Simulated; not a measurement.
A geometry optimisation was started from the structure below. Ge3Se, start arrangement: planar ring, atoms in the order Ge-Se-Ge-Ge.

```xyz
4

Ge     1.6769     0.0000     0.0000
Se     0.0000     1.6769     0.0000
Ge    -1.6769     0.0000     0.0000
Ge     0.0000    -1.6769     0.0000
```
Charge 0, spin multiplicity 1.

Q: Where does a relaxation with PBE0-D3(BJ)/def2-TZVP, restricted take it?

A: After 7 energy evaluations the energy has fallen by 2.26 eV and the atoms rearrange to a network that is planar, 5 bonds (1 Ge with 2 neighbours, 2 Ge with 3 neighbours, 1 Se with 2 neighbours). Against the start: Newly counted as bonds: Ge1–Ge3 (3.35 → 2.55 Å). The end point (C2v): minimum.

Final geometry:
```xyz
4

Ge     1.2752     0.0114     0.0000
Se     0.0000     2.0153     0.0000
Ge    -1.2752     0.0114     0.0000
Ge     0.0000    -2.0381     0.0000
```

Another start of this set ends 0.293 eV lower at this level ([Ge]1=[Ge]2[Ge]=[Se@@]12; Cs). The multiplicity was held at 1; other spin states were not compared, and one may lie lower. Bonds are judged by distance (1.2 times the sum of covalent radii, 1.32 for bridging hydrogen, 1.5 where pieces are held stiffly; atoms across a flat four-ring of two O, N, S or halogen bridges, and doubly bridged s-block atoms, are not joined).
